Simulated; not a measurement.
Reactions of `C[CH2][Al]([F])[SiH3]`.

Calculated with an electronic-structure code (gas phase, PBE0-D4/def2-TZVP geometries, no zero-point term in ΔE). CCSD(T)/CBS is the MP2 limit (def2-TZVPP, def2-QZVPP) plus CCSD(T) − MP2 in def2-TZVPP, frozen cores. This one scheme is used for every species. Double bonds are as drawn, so ΔE can hold a change between cis and trans. Functionals use def2-TZVPP. def2 core potentials past Kr. For In, Se, Sn outer-core shells are correlated without core-valence functions, which leaves a few kJ/mol of doubt a bond. Scalar relativity is left out up to krypton. Each species was taken in one conformer, which may not be the lowest.

```csv
reaction,r2SCAN-D4 (eV),CCSD(T)/CBS(def2) (eV)
`C[CH2][Al]([F])[SiH3]` + `NC=[Se]` → `C[CH2][Al]([NH2])[F]` + `[SiH3]C=[Se]`,-0.45,-0.75
`C[CH2][Al]([F])[SiH3]` + `N=C(F)[SiH3]` → `[F][Al]([F])[SiH3]` + `CCC(=N)[SiH3]`,-2.03,-2.23
`C[CH2][Al]([F])[SiH3]` + `C=C` → `C=[CH][Al]([F])[SiH3]` + `CC`,-0.25,-0.24
`C[CH2][Al]([F])[SiH3]` + `[OH][Sn][OH]` → `[OH][Al]([F])[SiH3]` + `C[CH2][Sn][OH]`,-0.38,-0.43
`C[CH2][Al]([F])[SiH3]` + `C[O][Al]([OH])[F]` → `C[O][Al]([OH])[SiH3]` + `C[CH2][Al]([F])[F]`,-0.15,-0.15
`C[CH2][Al]([F])[SiH3]` + `C[SiH](O)[SiH3]` → `C[CH2][Al]([OH])[F]` + `C[SiH]([SiH3])[SiH3]`,-0.65,-0.62
`C[CH2][Al]([F])[SiH3]` + `[NH2][In]([Cl])[Cl]` → `[F][Al]([SiH3])[Cl]` + `C[CH2][In]([NH2])[Cl]`,-0.52,-0.58
`C[CH2][Al]([F])[SiH3]` + `B/C=C/O` → `B/C=C/[SiH3]` + `C[CH2][Al]([OH])[F]`,-1.46,-1.70
`C[CH2][Al]([F])[SiH3]` + `BC(=C)[SiH2]C` → `C[SiH2][Al]([F])[SiH3]` + `BC(=C)CC`,0.21,0.24
```

Largest T1 diagnostic: 0.018, for `[OH][Sn][OH]`.

Wall times of runs on species here (5 to 14 atoms): PBE0-D4/def2-TZVPP single point (27 runs), 0.5 to 23 s each on 2 to 4 threads, plus one NVIDIA H100 GPU for one of the runs; PBE0-D4/def2-TZVP vibrational analysis (21 runs), 12 s to 5.9 min each on 2 to 4 threads, plus one NVIDIA H100 GPU for one of the runs. They ran on various AMD EPYC, Arm Neoverse and Intel Xeon processors (where recorded). Some hosts and some GPUs were shared with other jobs. The program was a development build.
